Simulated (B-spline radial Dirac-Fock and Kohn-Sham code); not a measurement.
Model: Dirac-Fock (average of configuration) total-energy differences with a finite nucleus, the Breit interaction including its frequency dependence, and self-energy and vacuum-polarisation corrections. Program: a radial B-spline solver. Free atoms and ions in their tabulated ground configurations, energies from the vacuum level.

Q: Order these levels by binding energy, lowest first.
A. Am⁴⁺ 4d3/2
B. Es⁶⁺ 4d5/2
C. I⁷⁺ 3s
D. Co 2p1/2
E. Md³⁺ 5s
F. Ac⁶⁺ 4d3/2

A: E (513.2 eV), F (755.2 eV), D (808.6 eV), A (940.6 eV), B (1070.3 eV), C (1180.1 eV).

Values without a named source are computed, but for edge energies of neutral atoms, which are taken from tables.
